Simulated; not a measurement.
Z-matrix (Å, degrees):
```
C
O 1 1.392
H 1 1.099 2 110.9
H 1 1.100 2 110.9 3 -118.8
H 1 1.102 2 113.9 3 120.6
In 2 2.012 1 125.0 3 -120.8
C 6 2.163 2 103.9 1 -179.9
C 6 2.145 2 111.3 1 0.1
C 7 1.523 6 109.4 2 61.4
C 7 1.523 6 109.4 2 -60.7
H 7 1.094 6 108.1 2 -179.7
H 8 1.089 6 111.6 2 179.1
H 8 1.091 6 109.3 2 58.2
H 8 1.091 6 109.2 2 -60.1
H 9 1.093 7 111.4 6 -57.8
H 9 1.098 7 110.4 6 -176.9
H 9 1.094 7 112.6 6 63.3
H 10 1.098 7 110.4 6 176.9
H 10 1.093 7 111.4 6 57.7
H 10 1.094 7 112.6 6 -63.4
```

Charge 0, multiplicity 1. In takes the def2 core potential.

Problem. List the B3LYP/def2-TZVPP orbital energies in eV (the Gaussian-basis code of the program). (Estimate.)

Solution. Computed: Occupied: -519.05, -277.23, -276.87, -276.58, -276.53, -276.53, -126.56, -83.28, -82.98, -82.94, -25.89, -21.45, -20.46, -20.25, -20.24, -20.24, -20.07, -18.61, -18.34, -17.18, -15.50, -12.50, -12.13, -11.68, -11.29, -11.02, -10.92, -10.90, -10.81, -10.44, -9.40, -9.35, -9.06, -6.74, -6.69, -6.60. Lowest empty: -1.07, -0.62, 0.47, 0.70, 1.51, 1.71, 2.09, 2.38.

B3LYP here is the variant with VWN-RPA as its local correlation; programs differ in this.
